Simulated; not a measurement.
Consider the formal exchange of groups at the Al–C bond: `[CH3][AlH][SH]` + `CB[Se]CF` → `CB[Se][AlH][SH]` + `CCF`.

Calculated with an electronic-structure code (gas phase, PBE0-D4/def2-TZVP geometries, no zero-point term in ΔE). CCSD(T)/CBS is the MP2 limit (def2-TZVPP, def2-QZVPP) plus CCSD(T) − MP2 in def2-TZVPP, frozen cores. This one scheme is used for every species. DFT in def2-TZVPP. B3LYP here is the variant with VWN-RPA as its local correlation; programs differ in this. For Se outer-core shells are correlated without core-valence functions, which leaves a few kJ/mol of doubt a bond. Scalar relativity is left out up to krypton. Each species was taken in one conformer, which may not be the lowest. Close contacts that the SMILES don't draw, and that count in the energies: H···Al 1.94 Å in `CB[Se][AlH][SH]`.

| level | ΔE (kcal/mol) | difference from CCSD(T)/CBS |
| --- | --- | --- |
| B3LYP-D4 | -28.8 | 3.5 |
| ωB97X-V | -30.3 | 2.0 |
| B2PLYP | -29.4 | 2.9 |
| HF/def2-TZVPP | -29.4 | 2.9 |
| MP2/def2-TZVPP | -32.5 | -0.2 |
| SCS-MP2/def2-TZVPP | -31.2 | 1.1 |
| CCSD/def2-TZVPP | -30.7 | 1.6 |
| CCSD(T)/def2-TZVPP | -31.1 | 1.2 |
| HF/def2-QZVPP | -29.3 | 3.0 |
| CCSD/CBS(def2) | -31.8 | 0.5 |
| CCSD(T)/CBS | -32.3 | 0 |

Largest T1 diagnostic among the species: 0.013.

In def2-TZVPP, CCSD(T) changes the Hartree–Fock value by −1.8 kcal/mol (the triples alone add −0.4 kcal/mol) and MP2 changes it by −3.1 kcal/mol. From PBE to PBE0 (25 % exact exchange), in def2-TZVPP and without D4, ΔE moves by −1.9 kcal/mol.

CCSD(T)/CBS has its own doubt, a few kJ/mol and more with outer-core shells, so smaller differences from it don't rank the levels.

Wall-clock times of runs on species here (8 to 11 atoms): PBE0-D4/def2-TZVPP single point (4 runs), 1.6 to 6.5 s each; wB97X-V/def2-TZVPP single point (4 runs), 4.9 to 15 s each; PBE0-D4/def2-TZVP relaxation (4 runs), 9.5 to 72 s each; CCSD(T)/def2-TZVPP single point (4 runs), 9.5 s to 7.1 min each. They ran on 2 to 4 threads of Arm Neoverse V1 (where recorded). Some hosts were shared with other jobs. The program was a development build.
